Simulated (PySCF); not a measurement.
Compound: C₄H₇NSi.
SMILES: `C/C([SiH3])=C/C#N`

Computed, not measured: wB97X-D/def2-SVPD in PySCF (dipole) on a GFN2-xTB geometry, gas phase.

Masses are those of the commonest isotopes; rigid-rotor values at the optimised geometry. 

**Question.** What are A, B and C (MHz)?

**Answer.** Ia = 121.97, Ib = 242.87, Ic = 355.88 u·Å²; 505379 MHz·u·Å²/I gives A = 4144, B = 2081, C = 1420 MHz.

**Question.** Classify the top.

**Answer.** An asymmetric top. Ray's parameter κ = (2B − A − C)/(A − C) = -0.515; −1 is the prolate and +1 the oblate limit.

**Question.** What does the inertial defect say?

**Answer.** Not planar: Δ = Ic − Ia − Ib = -8.96 u·Å². For a rigid frame Δ = −2 Σ m c², so Σ m c² = 4.48 u·Å² lies off the ab plane, practically all of it from hydrogen. The atom farthest from that plane is 1.40 Å away.

**Question.** Give the other two planar moments, Paa and Pbb, and the rms extents of the mass along the axes.

**Answer.** Paa = Σ m a² = (Ib + Ic − Ia)/2 = 238.39 and Pbb = Σ m b² = (Ia + Ic − Ib)/2 = 117.49 u·Å². With the mass M = 97.03 u, the rms extents √(P/M) along a, b and c are 1.57, 1.10, 0.21 Å.

**Question.** List the rotational levels J(Ka,Kc) to J = 3 (cm⁻¹).

**Answer.** Above 0(0,0):
J = 1: 1(0,1) 0.1168, 1(1,1) 0.1856, 1(1,0) 0.2076
J = 2: 2(0,2) 0.3458, 2(1,2) 0.3971, 2(1,1) 0.4632, 2(2,1) 0.6696, 2(2,0) 0.6741
J = 3: 3(0,3) 0.6793, 3(1,3) 0.7118, 3(1,2) 0.8435, 3(2,2) 1.0200, 3(2,1) 1.0414, 3(3,1) 1.4217, 3(3,0) 1.4223

**Question.** Which types of transition are allowed, and where do some lines up to J = 5 fall?

**Answer.** The dipole components are |μa| = 4.12 D, |μb| = 1.79 D, |μc| = 0.03 D. Intensities carry the squares of the components, which stand as 1.00 : 0.19 : 0.00 (a : b : c). Some lines, for components of 0.1 D or more:

| type | branch | J(Ka,Kc) | MHz | lower level (cm⁻¹) |
| --- | --- | --- | --- | --- |
| a | Q | 1(1,0) ← 1(1,1) | 661 | 0.186 |
| b | R | 5(3,2) ← 4(4,1) | 1718 | 2.449 |
| a | Q | 2(1,1) ← 2(1,2) | 1982 | 0.397 |
| b | R | 1(1,1) ← 0(0,0) | 5564 | 0.000 |
| b | Q | 2(2,0) ← 2(1,1) | 6323 | 0.463 |
| b | Q | 5(2,3) ← 5(1,4) | 6567 | 1.957 |
| b | Q | 3(2,2) ← 3(1,3) | 9239 | 0.712 |
| a | R | 3(1,2) ← 2(1,1) | 11399 | 0.463 |
| b | Q | 3(3,0) ← 3(2,1) | 11419 | 1.041 |
| b | Q | 4(3,2) ← 4(2,3) | 12374 | 1.484 |
| a | R | 4(1,4) ← 3(1,3) | 12457 | 0.712 |
| b | Q | 5(2,4) ← 5(1,5) | 12471 | 1.642 |
| a | R | 4(0,4) ← 3(0,3) | 12898 | 0.679 |
| a | R | 4(2,3) ← 3(2,2) | 13898 | 1.020 |
| a | R | 4(3,2) ← 3(3,1) | 14229 | 1.422 |
| b | R | 2(2,0) ← 1(1,1) | 14646 | 0.186 |
| a | R | 5(4,1) ← 4(4,0) | 17819 | 2.449 |
| b | Q | 5(5,0) ← 5(4,1) | 21245 | 3.043 |
| b | Q | 5(5,1) ← 5(4,2) | 21261 | 3.042 |
| b | R | 3(3,1) ← 2(2,0) | 22410 | 0.674 |
| b | R | 3(3,0) ← 2(2,1) | 22563 | 0.670 |
| b | R | 4(3,2) ← 3(2,1) | 25630 | 1.041 |
| b | R | 5(3,3) ← 4(2,2) | 28442 | 1.542 |
| b | R | 5(4,2) ← 4(3,1) | 34238 | 1.900 |
| b | R | 5(5,1) ← 4(4,0) | 39063 | 2.449 |

No GFN2-xTB frequencies stand behind this structure, so it isn't proved a minimum. Constants of a rigid frame at the computed geometry: no zero-point averaging, no centrifugal distortion. A rigid rotor knows nothing of internal rotation, which can split or shift real lines. Quadrupole hyperfine structure (14N) is left out.

Run time: the TDDFT wB97X-D/def2-SVPD run behind this (13 atoms in its input) took 36 s on one thread (processor not recorded).
